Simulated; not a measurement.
Someone proposes this structure and relaxes it. [trisilylamine]+ (intended: bonds 9 H–Si, 3 N–Si), every atom displaced at random, sigma 0.10 A.

```xyz
13

Si     0.2801     1.8341     0.5445
N      0.0128    -0.0306    -0.3013
Si    -1.4525    -0.5448    -0.5529
Si     1.2039    -1.0831    -0.2055
H     -0.8274     2.3099    -0.2223
H      0.2806     1.6525     1.8754
H      1.5937     1.9964     0.1875
H     -2.3203     0.6536    -1.0769
H     -1.6795    -1.5362    -1.4490
H     -2.2558    -0.8985     1.0511
H      1.2165    -1.7780     1.3623
H      1.1712    -2.1386    -1.0115
H      2.7766    -0.4367    -0.2015
```
Charge +1, spin multiplicity 2.

Question: Where does a relaxation with PBE/def2-TZVP, unrestricted take it?

Answer: After 12 energy evaluations the energy has fallen by 360.2 kJ/mol and the intended bonds are there. Against the start: Newly counted as bonds: Si3–H10 (1.83 → 1.50 Å), Si4–H11 (1.71 → 1.50 Å). The end point (C3h): minimum.

Final geometry:
```xyz
13

Si     0.2886     1.7160     0.4899
N      0.0001    -0.0004     0.0003
Si    -1.6614    -0.5393    -0.4672
Si     1.3728    -1.1770    -0.0225
H     -1.0136     2.4247     0.4209
H      0.8709     1.6205     1.8638
H      1.3130     2.2105    -0.4813
H     -2.0424     0.3629    -1.5972
H     -1.5797    -1.9766    -0.8278
H     -2.4972    -0.2515     0.7394
H      0.9434    -2.2673     0.9066
H      1.4133    -1.6742    -1.4323
H      2.5923    -0.4484     0.4073
```

Another start of this set ends 37.63 kJ/mol lower at this level (bonds 3 H–N, 6 H–Si, 1 N–Si, 2 Si–Si; Cs). At the end point <S²> = 0.75. Bonds are judged by distance (1.2 times the sum of covalent radii, 1.32 for bridging hydrogen, 1.5 where pieces are held stiffly; atoms across a flat four-ring of two O, N, S or halogen bridges, and doubly bridged s-block atoms, are not joined).
